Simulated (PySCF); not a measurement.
# Core-level binding energies of CrCp(GeH3)(CO)3

Species: CrCp(GeH3)(CO)3, C₈H₈CrGeO₃ (singlet state).
Cartesian coordinates in Å at the PBE0-D3(BJ)/def2-SVP level; atoms count from 1:
```
atom  x, y, z in Å
Cr1   -0.380    0.007   -0.307
C2    -1.351    0.759    1.463
C3     0.021    1.119    1.517
C4     0.788   -0.078    1.545
C5    -0.109   -1.179    1.500
C6    -1.431   -0.666    1.451
H7    -2.192    1.450    1.439
H8     0.421    2.131    1.538
H9     1.872   -0.141    1.630
H10    0.172   -2.231    1.508
H11   -2.345   -1.256    1.417
Ge12   1.977   -0.002   -1.207
H13    2.731   -1.264   -0.718
H14    2.747    1.224   -0.656
H15    2.084    0.033   -2.745
C16   -0.113    1.519   -1.290
O17    0.010    2.507   -1.870
C18   -1.970    0.022   -1.197
O19   -2.986    0.032   -1.733
C20   -0.126   -1.494   -1.312
O21   -0.010   -2.475   -1.904
```

Computed with PySCF 2.14.0, delta-SCF UKS SCAN, pcX-2 on the ionised atom (unc-x2c-TZVPall on a metal), pcseg-1 elsewhere, spin-free X2C. These are vertical core ionisation energies against the vacuum level, from separate self-consistent calculations with and without the core hole.

Question: What binding energy does each computed site have?

Answer: 
```tsv
atom(s)	environment	level	binding energy (eV)	2p1/2 (eV)	above the level's lowest (eV)	count
Cr1	chromium bonded to 8 C and Ge	Cr 2p3/2	581.04	589.65	0.00	1
O19	oxygen bonded to C	O 1s	538.85	–	+0.19	1
O17/O21	oxygen bonded to C	O 1s	538.66	–	0.00	2
C2/C3/C5/C6	carbon bonded to 2 C, Cr and H	C 1s	290.99	–	0.00	4
```

The 2 O 1s values lie within 0.19 eV of each other; Gaussian lines of 0.5 eV full width would blend them into one maximum.

Question: What is the longest wavelength that can ionise Cr 2p3/2 of Cr1 vertically?

Answer: λ = hc/E = 12398.42 eV Å / 581.04 eV = 21.338 Å.

One atom of each set of topologically equivalent atoms was ionised and stands for the set; in this conformer not all members are related by symmetry, and their own values weren't computed. The list is incomplete; no value stands for C 1s of C4, C16, C18, C20 (hole states with ⟨S²⟩ of 1 or more are left out). Spin–orbit coupling isn't in the SCF: each 2p doublet comes from a relaxed spin-free hole plus a matrix of the shell (mean-field spin–orbit coupling and the ground-state 2p splitting), with 2p3/2 averaged over its two sublevels. 2p1/2 minus 2p3/2 (ligand field included): Cr 8.61 eV. Satellites of the metal's 2p lines aren't described. No level of germanium is listed. Isolated species at its PBE0-D3(BJ)/def2-SVP geometry, gas phase. Metal 2p energies of this one-determinant scheme are less reliable than its 1s energies.

Cost: the PySCF run behind this (21 atoms in its input) took 2.6 min of wall time on 2 threads of AMD EPYC 7B13, with a peak memory of 1.7 GiB. The host was shared, so the time is rough.
